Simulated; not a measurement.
Consider the ligand exchange at the Si–O bond: `[SiH3][O][Al]([SH])[SH]` + `C#CN` → `C#CN[SiH3]` + `[OH][Al]([SH])[SH]`.

Computed with an electronic-structure code on PBE0-D4/def2-TZVP structures; ΔE is electronic, products minus reactants. CBS: MP2 limit from def2 TZ/QZ plus the TZ coupled-cluster correction, frozen cores. This one scheme is used for every species. Functionals use def2-TZVPP. B3LYP here is the variant with VWN-RPA as its local correlation; programs differ in this. HSE06 is defined as in plane-wave codes. One conformer a species, not always the lowest.

```tsv
level	ΔE (kJ/mol)	difference from CCSD(T)/CBS
LDA (SPW92)	51.7	-7.9
PBE-D4	53.3	-6.3
revPBE-D4	51.0	-8.6
r2SCAN-D4	60.7	1.1
B97M-V	64.9	5.3
PBE0-D4	57.7	-1.9
B3LYP-D4	61.7	2.1
r2SCANh-D4	61.4	1.8
r2SCAN0-D4	62.5	2.9
HSE06-D4	57.5	-2.1
BHLYP-D4	67.8	8.2
CAM-B3LYP-D4	64.0	4.4
ωB97X-V	61.1	1.5
ωB97M-V	60.3	0.7
B2PLYP	61.8	2.2
PBE-QIDH	60.0	0.4
PBE	53.4	-6.2
revPBE	54.1	-5.5
BLYP	59.2	-0.4
r2SCAN	60.3	0.7
PBE0	57.4	-2.2
B3LYP	62.0	2.4
r2SCANh	61.0	1.4
HSE06	57.2	-2.4
BHLYP	66.8	7.2
CAM-B3LYP	63.5	3.9
LC-ωPBE	59.4	-0.2
RPA@PBE/def2-TZVPP	61.1	1.5
MP2/def2-SVP	61.8	2.2
HF/def2-TZVPP	74.2	14.6
MP2/def2-TZVPP	58.8	-0.8
SCS-MP2/def2-TZVPP	62.0	2.4
CCSD/def2-TZVPP	63.0	3.4
CCSD(T)/def2-TZVPP	60.9	1.3
HF/def2-QZVPP	75.0	15.4
MP2/def2-QZVPP	58.3	-1.3
SCS-MP2/def2-QZVPP	61.5	1.9
HF/CBS(def2)	75.1	15.5
MP2/CBS(def2)	57.5	-2.1
CCSD/CBS(def2)	61.7	2.1
CCSD(T)/CBS	59.6	0
```

Largest T1 diagnostic among the species: 0.012.

Leaving LDA and LC-ωPBE aside and taking each functional with its dispersion term where it has one, the values spread over 16.8 kJ/mol, from revPBE-D4 to BHLYP-D4. From BLYP to BHLYP (50 % exact exchange), in def2-TZVPP and without D4, ΔE moves by +7.6 kJ/mol. At CCSD(T), def2-SVP lies +3.8 kJ/mol from the extrapolated value and def2-TZVPP +1.3 kJ/mol.

CCSD(T)/CBS has its own doubt, a few kJ/mol and more with outer-core shells, so smaller differences from it don't rank the levels.

Wall times of runs on species here (6 to 10 atoms): revPBE-D4/def2-TZVPP single point (4 runs), 0.5 to 2.5 s each on 2 to 4 threads; BHLYP-D4/def2-TZVPP single point (4 runs), 0.65 to 4.4 s each on 2 to 4 threads; r2SCAN-D4/def2-TZVPP single point (4 runs), 0.95 to 6 s each on 2 to 4 threads; r2SCANh-D4/def2-TZVPP single point (4 runs), 0.9 to 7 s each on 2 to 4 threads; MP2/def2-QZVPP single point (3 runs), 13 to 22 s each on 2 to 4 threads; CCSD(T)/def2-QZVPP single point, 2.9 min on 2 threads. The processor was AMD EPYC 7B13 (where recorded). Some hosts were shared with other jobs. The program was a development build.
